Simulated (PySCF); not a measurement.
Level of theory: PBE-D3(BJ)/def2-TZVP in PySCF.

```python
import json, numpy as np
from pyscf import gto, dft
from fastk import lowrank_exchange
atoms = """
C      1.139412     0.126103    -0.636215
C      0.128131    -0.124652    -0.009503
S     -1.181370    -0.576263     0.948219
H      2.019584     0.359345    -1.198921
H     -2.105757     0.215466     0.344865
"""
def scf(charge, spin, dm0=None):
    mol = gto.M(atom=atoms, basis='def2-tzvp', ecp={}, charge=charge, spin=spin, verbose=4, max_memory=3780)
    mf = dft.KS(mol, xc='pbe').density_fit(auxbasis="def2-universal-jkfit")
    mf.disp = 'd3bj'
    mf.grids.level = 3
    mf.conv_tol = 1e-8
    mf.max_cycle = 60
    mf.kernel(dm0)
    if not mf.converged:
        mf = mf.newton().run(mf.mo_coeff, mf.mo_occ).undo_soscf()
    return mf
mf = scf(0, 0)
lowrank_exchange(mf)  # same exchange matrices as the stock routine, built faster for response steps
e, occ = np.ravel(mf.mo_energy), np.ravel(mf.mo_occ)
ev = 27.211386245988
occupied, empty = np.sort(e[occ > 0]) * ev, np.sort(e[occ == 0]) * ev
print("highest occupied levels (eV):", np.round(occupied[-6:], 3))
print("lowest empty levels (eV):", np.round(empty[:6], 3))
res = dict(converged=bool(mf.converged), energy=mf.e_tot, dispersion=float(mf.get_dispersion()) if mf.do_disp() else 0.0, nlc=bool(mf.do_nlc()), nao=mf.mol.nao, cycles=mf.cycles,
           occupied=occupied[-8:].tolist(), empty=empty[:8].tolist(), dipole=mf.dip_moment().tolist(), s2=float(mf.spin_square()[0]),
           mulliken=mf.mulliken_pop(verbose=3)[1].tolist(), meta_lowdin=mf.mulliken_meta(verbose=3)[1].tolist())
mf.grids = dft.gen_grid.Grids(mf.mol).set(level=1).build()  # coarser grid for the response steps
for singlet, n in ((True, 6), (False, 3)):
    td = mf.TDA(); td.singlet = singlet; td.nstates = n; td.conv_tol = 1e-4; td.kernel(); td.analyze(verbose=3)
    res["singlets" if singlet else "triplets"] = dict(e=(td.e * ev).tolist(), converged=np.ravel(td.converged).tolist(), f=td.oscillator_strength().tolist() if singlet else None)
json.dump(res, open("result.json", "w"))
```

Output (fastk is a local helper that only speeds up exchange builds; the second block of atomic charges is the meta-Löwdin one):

```
nuclear repulsion = 78.5400036543288
number of shells = 43
number of NR pGTOs = 171
number of NR cGTOs = 111
basis = def2-tzvp
ecp = {}

******** <class 'pyscf.df.df_jk.DFRKS'> ********
method = DFRKS
initial guess = minao
damping factor = 0
level_shift factor = 0
DIIS = <class 'pyscf.scf.diis.CDIIS'>
diis_start_cycle = 1
diis_space = 8
diis_damp = 0
SCF conv_tol = 1e-08
SCF conv_tol_grad = None
SCF max_cycles = 60
direct_scf = False
XC library pyscf.dft.libxc version 7.1.2
    S. Lehtola, C. Steigemann, M. J. T. Oliveira, and M. A. L. Marques,  SoftwareX 7, 1–5 (2018)
XC functionals = pbe
    J. P. Perdew, K. Burke, and M. Ernzerhof,  Phys. Rev. Lett. 77, 3865 (1996)
    J. P. Perdew, K. Burke, and M. Ernzerhof,  Phys. Rev. Lett. 78, 1396 (1997)
    J. P. Perdew, K. Burke, and M. Ernzerhof,  Phys. Rev. Lett. 77, 3865 (1996)
    J. P. Perdew, K. Burke, and M. Ernzerhof,  Phys. Rev. Lett. 78, 1396 (1997)
radial grids:
    Treutler-Ahlrichs [JCP 102, 346 (1995); DOI:10.1063/1.469408] (M4) radial grids

becke partition: Becke, JCP 88, 2547 (1988); DOI:10.1063/1.454033
grids dens level: 3
symmetrized grids: False
small_rho_cutoff = 0
Initial guess from minao.
tot grids = 66736
Calc dispersion correction with DFTD3.
Parameters: xc=pbe, version=d3bj, atm=False
init E= -475.567091540553
  HOMO = -0.2662655877999  LUMO = -0.0855603117964208  gap/eV = 4.91724
cycle= 1 E= -475.250207421131  delta_E= 0.317  |g|= 0.424  |ddm|= 2.22
  HOMO = -0.144001859972601  LUMO = -0.0355564176622245  gap/eV = 2.95095
cycle= 2 E= -475.162235617694  delta_E= 0.088  |g|= 0.663  |ddm|= 1.82
  HOMO = -0.206931951471446  LUMO = -0.0469818099568826  gap/eV = 4.35247
cycle= 3 E= -475.28350715553  delta_E= -0.121  |g|= 0.213  |ddm|= 1.46
  HOMO = -0.215193160495804  LUMO = -0.0529024006041396  gap/eV = 4.41616
cycle= 4 E= -475.294925018521  delta_E= -0.0114  |g|= 0.103  |ddm|= 0.24
  HOMO = -0.215228524383335  LUMO = -0.0517093476534427  gap/eV = 4.44958
cycle= 5 E= -475.297325171228  delta_E= -0.0024  |g|= 0.0291  |ddm|= 0.0888
  HOMO = -0.213405512931462  LUMO = -0.0507544701212232  gap/eV = 4.42596
cycle= 6 E= -475.297538468684  delta_E= -0.000213  |g|= 0.00321  |ddm|= 0.0354
  HOMO = -0.213542712561129  LUMO = -0.0508053384957776  gap/eV = 4.42831
cycle= 7 E= -475.297540070709  delta_E= -1.6e-06  |g|= 0.00152  |ddm|= 0.00543
  HOMO = -0.213502228482113  LUMO = -0.0508038958264798  gap/eV = 4.42725
cycle= 8 E= -475.297540810336  delta_E= -7.4e-07  |g|= 9.97e-05  |ddm|= 0.00185
  HOMO = -0.213495692445633  LUMO = -0.0507983103344536  gap/eV = 4.42722
cycle= 9 E= -475.297540813049  delta_E= -2.71e-09  |g|= 1.98e-05  |ddm|= 9.22e-05
  HOMO = -0.213498386416006  LUMO = -0.0508002801487315  gap/eV = 4.42724
Extra cycle  E= -475.297540813069  delta_E= -2.02e-11  |g|= 1.91e-05  |ddm|= 4.7e-05
converged SCF energy = -475.297540813069
highest occupied levels (eV): [-13.402 -11.992  -9.928  -8.406  -7.037  -5.81 ]
lowest empty levels (eV): [-1.382 -0.052  0.087  0.129  1.626  2.917]
Calc dispersion correction with DFTD3.
Parameters: xc=pbe, version=d3bj, atm=False
Dipole moment(X, Y, Z, Debye): -0.50655,  0.50396, -0.41136
 ** Mulliken atomic charges  **
charge of    0C =     -0.15305
charge of    1C =     -0.06984
charge of    2S =     -0.10812
charge of    3H =      0.16844
charge of    4H =      0.16256
 ** Mulliken atomic charges  **
charge of    0C =     -0.20741
charge of    1C =     -0.17797
charge of    2S =      0.09057
charge of    3H =      0.17683
charge of    4H =      0.11798
tot grids = 21624

******** <class 'pyscf.tdscf.rks.TDA'> for <class 'pyscf.df.df_jk.DFRKS'> ********
nstates = 6 singlet
deg_eia_thresh = 1.000e-03
wfnsym = None
conv_tol = 0.0001
eigh lindep = 1e-12
eigh level_shift = 0
eigh max_cycle = 100

Excitation energies (eV)
[4.5302993  5.92099104 5.97269675 6.21849021 6.90120889 7.05058706]

** Singlet excitation energies and oscillator strengths **
Excited State   1:      4.53030 eV    273.68 nm  f=0.0000
Excited State   2:      5.92099 eV    209.40 nm  f=0.0046
Excited State   3:      5.97270 eV    207.58 nm  f=0.0006
Excited State   4:      6.21849 eV    199.38 nm  f=0.0004
Excited State   5:      6.90121 eV    179.66 nm  f=0.1354
Excited State   6:      7.05059 eV    175.85 nm  f=0.0000

******** <class 'pyscf.tdscf.rks.TDA'> for <class 'pyscf.df.df_jk.DFRKS'> ********
nstates = 3 triplet
deg_eia_thresh = 1.000e-03
wfnsym = None
conv_tol = 0.0001
eigh lindep = 1e-12
eigh level_shift = 0
eigh max_cycle = 100

Excitation energies (eV)
[4.14968898 4.80882712 5.13571027]

** Triplet excitation energies and oscillator strengths **
Excited State   1:      4.14969 eV    298.78 nm  f=0.0000
Excited State   2:      4.80883 eV    257.83 nm  f=0.0000
Excited State   3:      5.13571 eV    241.42 nm  f=0.0000
```

Cost: very roughly 16 core-seconds.
